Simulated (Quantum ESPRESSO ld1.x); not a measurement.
Values are calculated unless marked as measured or tabulated.
Th0.4+, configuration [Rn] 6d2 7s1.6 (fractional occupations, a model configuration).

Code: ld1.x of Quantum ESPRESSO 7.5. Model: Dirac Kohn-Sham, PBE, spin-unpolarised, spherical densities, point nucleus; open shells are shared between the two j in proportion to 2j + 1.

Energy parts (hartree):
total: -26536.45
kinetic: 32189.38
electron-nucleus: -68188.24
Hartree: 9921.89
exchange-correlation: -459.48

Orbitals (lengths in bohr, moments of r in powers of bohr; r(max) is where P^2 peaks):
1s1/2: occ. 2; eigenvalue (hartree) -4035.78; r(max) 0.008435; <1/r> 118.3
2s1/2: occ. 2; eigenvalue (hartree) -747.579; r(max) 0.05016; <1/r> 29.75
2p1/2: occ. 2; eigenvalue (hartree) -720.171; r(max) 0.03601; <1/r> 29.64
2p3/2: occ. 4; eigenvalue (hartree) -593.942; r(max) 0.04469; <1/r> 22.21
3s1/2: occ. 2; eigenvalue (hartree) -187.378; r(max) 0.1414; <1/r> 10.84
3p1/2: occ. 2; eigenvalue (hartree) -174.971; r(max) 0.1311; <1/r> 10.74
3p3/2: occ. 4; eigenvalue (hartree) -146.058; r(max) 0.1484; <1/r> 8.775
3d3/2: occ. 4; eigenvalue (hartree) -126.328; r(max) 0.1144; <1/r> 8.678
3d5/2: occ. 6; eigenvalue (hartree) -120.399; r(max) 0.1190; <1/r> 8.274
4s1/2: occ. 2; eigenvalue (hartree) -47.1627; r(max) 0.3154; <1/r> 4.639
4p1/2: occ. 2; eigenvalue (hartree) -41.6195; r(max) 0.3116; <1/r> 4.525
4p3/2: occ. 4; eigenvalue (hartree) -34.1681; r(max) 0.3455; <1/r> 3.850
4d3/2: occ. 4; eigenvalue (hartree) -25.3147; r(max) 0.3337; <1/r> 3.667
4d5/2: occ. 6; eigenvalue (hartree) -23.9374; r(max) 0.3436; <1/r> 3.526
4f5/2: occ. 6; eigenvalue (hartree) -12.3264; r(max) 0.2942; <1/r> 3.248
4f7/2: occ. 8; eigenvalue (hartree) -11.9753; r(max) 0.2986; <1/r> 3.195
5s1/2: occ. 2; eigenvalue (hartree) -10.4442; r(max) 0.6608; <1/r> 2.037
5p1/2: occ. 2; eigenvalue (hartree) -8.33731; r(max) 0.6821; <1/r> 1.924
5p3/2: occ. 4; eigenvalue (hartree) -6.63092; r(max) 0.7538; <1/r> 1.677
5d3/2: occ. 4; eigenvalue (hartree) -3.55564; r(max) 0.8216; <1/r> 1.453
5d5/2: occ. 6; eigenvalue (hartree) -3.30457; r(max) 0.8455; <1/r> 1.401
6s1/2: occ. 2; eigenvalue (hartree) -1.76071; r(max) 1.415; <1/r> 0.8641
6p1/2: occ. 2; eigenvalue (hartree) -1.15463; r(max) 1.547; <1/r> 0.7645
6p3/2: occ. 4; eigenvalue (hartree) -0.86688; r(max) 1.734; <1/r> 0.6638
7s1/2: occ. 1.6; eigenvalue (hartree) -0.23393; r(max) 3.474; <1/r> 0.3190
6d3/2: occ. 0.8; eigenvalue (hartree) -0.20367; r(max) 2.357; <1/r> 0.4332
6d5/2: occ. 1.2; eigenvalue (hartree) -0.18353; r(max) 2.462; <1/r> 0.4117

The highest occupied level is 6d5/2 at -4.994 eV. The density falls to 0.001 e/bohr^3 at r = 5.26 bohr. Summed over all electrons, <r^2> = 99.31 bohr^2, which gives a Langevin (diamagnetic) susceptibility term of -78.7 x 10^-6 cm^3/mol.

Timing: the calculation behind this took 1 s of wall time on one thread of Intel Xeon at 2.6 GHz. The host was shared with other jobs, which can slow a run.
